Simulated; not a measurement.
Input (MP2/def2-TZVP):

Input:
```yaml
crystal:
  periodic: [false, false, false]
  atoms:
    - {symbol: C, position_ang: [-0.38439883, -0.12903652, -0.05555439]}
    - {symbol: O, position_ang: [-0.39962503, -0.10221980, 1.12034530]}
    - {symbol: O, position_ang: [0.64197255, 0.18977062, -0.85659836]}
    - {symbol: H, position_ang: [0.36761280, 0.07381259, -1.77664916]}
basis:
  gaussian:
    orbitals: def2-TZVP
magnetization: {spin_polarized: true, initial_magnetization: 1}
correlation: {method: mp2, electrons: outside_noble_gas}
relax: {f_tol: 0.003, max_steps: 100}
```

Output:

```
Functional definition: HF
these checks for a lower state are left out or cut short: cluster_reference
integrals: 0.05 GiB planned
713 factors; integrals over basis functions are off by at most 3.4e-4 eV
mean field: 0.21 GiB planned
mean field evaluation 1: about -5118.6176 eV, gradient 2.7e1 eV
mean field evaluation 2: about -5118.6179 eV, gradient 2.7e1 eV
mean field evaluation 4: about -5121.4618 eV, gradient 3.1e0 eV
mean field evaluation 8: about -5121.5571 eV, gradient 2.9e-1 eV
mean field -5121.56055701 eV, -188.2138789516 hartree, gradient 1.3e-6 eV, S^2 0.764820; 0 other end points of the search recorded, 0 dependent functions left out
3 core orbitals not correlated
reference -5121.56055701 eV, -188.2138789516 hartree; 9, 8 occupied and 87, 88 virtual orbitals, 713 factors
densities: 0.24 GiB planned
second order -16.19069456 eV of doubles, -0.00000000 eV of singles
the calculation of the forces begins
mean field evaluation 16: about -5121.5602 eV, gradient 1.0e-2 eV
relax step   1: F+E_penalty+E_count = -5137.75125157 eV  Δ(F+E_penalty+E_count) = +0.000e0 eV  max|allowed force component| = 5.685e-1 eV/Å  Δτ_max = 0.0000 Å  (52 SCF iters, accepted)
these checks for a lower state are left out or cut short: starts, cluster_reference, orbital_swaps, neighbouring_geometries, increment
integrals: 0.05 GiB planned
713 factors; integrals over basis functions are off by at most 3.5e-4 eV
mean field: 0.21 GiB planned
mean field -5121.54431236 eV, -188.2132819717 hartree, gradient 7.4e-6 eV, S^2 0.765010; 0 other end points of the search recorded, 0 dependent functions left out
3 core orbitals not correlated
reference -5121.54431236 eV, -188.2132819717 hartree; 9, 8 occupied and 87, 88 virtual orbitals, 713 factors
densities: 0.24 GiB planned
second order -16.20947990 eV of doubles, -0.00000000 eV of singles
the calculation of the forces begins
relax step   2: F+E_penalty+E_count = -5137.75379226 eV  Δ(F+E_penalty+E_count) = -2.541e-3 eV  max|allowed force component| = 1.255e-1 eV/Å  Δτ_max = 0.0039 Å  (39 SCF iters, accepted)
these checks for a lower state are left out or cut short: starts, cluster_reference, orbital_swaps, neighbouring_geometries, increment
integrals: 0.05 GiB planned
713 factors; integrals over basis functions are off by at most 3.6e-4 eV
mean field: 0.21 GiB planned
mean field -5121.53648189 eV, -188.2129942074 hartree, gradient 7.3e-6 eV, S^2 0.765058; 0 other end points of the search recorded, 0 dependent functions left out
3 core orbitals not correlated
reference -5121.53648189 eV, -188.2129942074 hartree; 9, 8 occupied and 87, 88 virtual orbitals, 713 factors
densities: 0.24 GiB planned
second order -16.21795173 eV of doubles, -0.00000000 eV of singles
the calculation of the forces begins
mean field evaluation 32: about -5121.5361 eV, gradient 1.0e-2 eV
relax step   3: F+E_penalty+E_count = -5137.75443362 eV  Δ(F+E_penalty+E_count) = -6.414e-4 eV  max|allowed force component| = 4.976e-2 eV/Å  Δτ_max = 0.0054 Å  (40 SCF iters, accepted)
these checks for a lower state are left out or cut short: starts, cluster_reference, orbital_swaps, neighbouring_geometries, increment
integrals: 0.05 GiB planned
713 factors; integrals over basis functions are off by at most 3.6e-4 eV
mean field: 0.21 GiB planned
mean field -5121.54007937 eV, -188.2131264124 hartree, gradient 7.3e-6 eV, S^2 0.764985; 0 other end points of the search recorded, 0 dependent functions left out
3 core orbitals not correlated
reference -5121.54007937 eV, -188.2131264124 hartree; 9, 8 occupied and 87, 88 virtual orbitals, 713 factors
densities: 0.24 GiB planned
second order -16.21438145 eV of doubles, -0.00000000 eV of singles
the calculation of the forces begins
relax step   4: F+E_penalty+E_count = -5137.75446083 eV  Δ(F+E_penalty+E_count) = -2.721e-5 eV  max|allowed force component| = 4.488e-2 eV/Å  Δτ_max = 0.0022 Å  (42 SCF iters, accepted)
these checks for a lower state are left out or cut short: starts, cluster_reference, orbital_swaps, neighbouring_geometries, increment
integrals: 0.05 GiB planned
713 factors; integrals over basis functions are off by at most 3.6e-4 eV
mean field: 0.21 GiB planned
mean field -5121.53692472 eV, -188.2130104811 hartree, gradient 2.1e-6 eV, S^2 0.765036; 0 other end points of the search recorded, 0 dependent functions left out
3 core orbitals not correlated
reference -5121.53692472 eV, -188.2130104811 hartree; 9, 8 occupied and 87, 88 virtual orbitals, 713 factors
densities: 0.24 GiB planned
second order -16.21759240 eV of doubles, -0.00000000 eV of singles
the calculation of the forces begins
relax step   5: F+E_penalty+E_count = -5137.75451712 eV  Δ(F+E_penalty+E_count) = -5.629e-5 eV  max|allowed force component| = 9.163e-3 eV/Å  Δτ_max = 0.0010 Å  (38 SCF iters, accepted)
these checks for a lower state are left out or cut short: starts, cluster_reference, orbital_swaps, neighbouring_geometries, increment
integrals: 0.05 GiB planned
713 factors; integrals over basis functions are off by at most 3.6e-4 eV
mean field: 0.21 GiB planned
mean field -5121.53663648 eV, -188.2129998883 hartree, gradient 4.8e-6 eV, S^2 0.765048; 0 other end points of the search recorded, 0 dependent functions left out
3 core orbitals not correlated
reference -5121.53663648 eV, -188.2129998883 hartree; 9, 8 occupied and 87, 88 virtual orbitals, 713 factors
densities: 0.24 GiB planned
second order -16.21788257 eV of doubles, -0.00000000 eV of singles
the calculation of the forces begins
relax step   6: F+E_penalty+E_count = -5137.75451905 eV  Δ(F+E_penalty+E_count) = -1.929e-6 eV  max|allowed force component| = 8.032e-4 eV/Å  Δτ_max = 0.0002 Å  (30 SCF iters, accepted)
these checks for a lower state are left out or cut short: cluster_reference
integrals: 0.05 GiB planned
713 factors; integrals over basis functions are off by at most 3.6e-4 eV
mean field: 0.21 GiB planned
mean field evaluation 64: about -5121.5113 eV, gradient 1.5e0 eV
mean field -5121.53663648 eV, -188.2129998883 hartree, gradient 4.8e-6 eV, S^2 0.765048; 1 other end points of the search recorded, 0 dependent functions left out
3 core orbitals not correlated
reference -5121.53663648 eV, -188.2129998883 hartree; 9, 8 occupied and 87, 88 virtual orbitals, 713 factors
densities: 0.24 GiB planned
second order -16.21788257 eV of doubles, -0.00000000 eV of singles
the calculation of the forces begins
Total energy: -5137.75451905 eV, -188.8089960799 hartree
Atom 0 at    -0.379253    -0.127463    -0.060506 Å, force     0.000481     0.000149    -0.000375 eV/Å
Atom 1 at    -0.404783    -0.103912     1.121059 Å, force    -0.000134    -0.000038     0.000261 eV/Å
Atom 2 at     0.651958     0.193070    -0.857106 Å, force    -0.000132    -0.000022     0.000803 eV/Å
Atom 3 at     0.357639     0.070632    -1.771904 Å, force    -0.000214    -0.000090    -0.000690 eV/Å
Dipole moment:     0.015371    -0.011424    -0.609688 e Å
Checks for a lower state left out: cluster_reference
```

It need not be the lowest isomer of its formula.
